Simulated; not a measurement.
Consider the redistribution: `[BH]1[O][GeH2]1` + `NC1=C[SiH2]O1` → `[NH2][GeH]1[BH][O]1` + `C1=C[SiH2]O1`.

Program: an electronic-structure code. Geometries: PBE0-D4/def2-TZVP. ΔE: electronic, gas phase. CCSD(T)/CBS is the MP2 limit (def2-TZVPP, def2-QZVPP) plus CCSD(T) − MP2 in def2-TZVPP, frozen cores. Functionals use def2-TZVPP. For Ge outer-core shells are correlated without core-valence functions, which leaves a few kJ/mol of doubt a bond. Scalar relativity is left out up to krypton. Each species was taken in one conformer, which may not be the lowest.

CCSD(T)/CBS gives -0.31 eV.

Question: Another level gave -0.13 eV. Which?
A. PBE-QIDH/def2-TZVPP
B. LDA (SPW92)/def2-TZVPP
C. SCS-MP2/def2-TZVPP
D. r2SCAN0/def2-TZVPP

Answer: D. r2SCAN0 -0.13, LDA (SPW92) -0.03, PBE-QIDH -0.17, SCS-MP2/def2-TZVPP -0.33 eV.

Largest T1 diagnostic among the species: 0.017.

From PBE to PBE0 (25 % exact exchange), in def2-TZVPP and without D4, ΔE moves by +0.06 eV. At CCSD(T), def2-SVP lies +0.15 eV from the extrapolated value and def2-TZVPP +0.01 eV.

CCSD(T)/CBS has its own doubt, a few kJ/mol and more with outer-core shells, so smaller differences from it don't rank the levels.

Wall-clock times of runs on species here (6 to 10 atoms): PBE0-D4/def2-TZVPP single point (4 runs), 1.7 to 3 s each; PBE0-D4/def2-TZVP vibrational analysis (4 runs), 43 s to 2.3 min each. They ran on 2 to 4 threads of various AMD EPYC, Arm Neoverse and Intel Xeon processors. The hosts were shared with other jobs. The program was a development build.
